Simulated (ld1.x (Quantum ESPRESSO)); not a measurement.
# Debugging a pseudopotential input (Cm (Z = 96), ld1.x (Quantum ESPRESSO) 7.5)

Command:

```bash
ld1.x < Cm.in > Cm.out
```

Input:

```
&input
   title='Cm', zed=96., rel=1, dft='BLYP', iswitch=3,
   config='[Rn] 5f7 6d1 7s1 7p0',
   nld=4, rlderiv=3.10, eminld=-7.0, emaxld=5.0, deld=0.02
 /
 &inputp
   pseudotype=2, tm=.false., lloc=0,
   nlcc=.true., new_core_ps=.true., rcore=0.80,
   file_pseudopw='Cm.UPF', file_wfcaegen='ae.wfc', file_wfcncgen='nc.wfc', file_beta='beta', file_chi='chi'
 /
4
6P  2  1   6.00   0.00  2.85  2.85  0.0
6D  3  3   1.00   0.00  2.80  2.80  0.0
5F  4  3   7.00   0.00  0.90  0.90  0.0
6S  1  0   2.00   0.00  1.95  1.95  0.0
 &test
   configts(1)='5f7 6s2 6p6 6d1 7s1 7p0'
 /
```

This is an input that runs to its end, with one change: angular momentum of 6D typed wrongly. The unchanged file is no sound one. The potential misses its own reference levels by up to 0.9 eV. ld1.x takes every shell without a wave as core, so the model core holds the 7s electrons as well and exchange and correlation see them twice. This cancels in the reference configuration, but the file is broken for other ones, and its errors say nothing about a proper core correction.

Problem. How does the run end?

Solution. The program refuses the input: "read_psconfig: ps-label wrong?".

```
Program LD1 v.7.5

 %%%%%%%%%%%%%%%%%%%%%%%%%%%%%%%%%%%%%%%%%%%%%%%%%%%%%%%%%%%%%%%%%%%%%%%%%%%%%%
     Error in routine read_psconfig (2):
     ps-label wrong?
 %%%%%%%%%%%%%%%%%%%%%%%%%%%%%%%%%%%%%%%%%%%%%%%%%%%%%%%%%%%%%%%%%%%%%%%%%%%%%%

     stopping ...
```
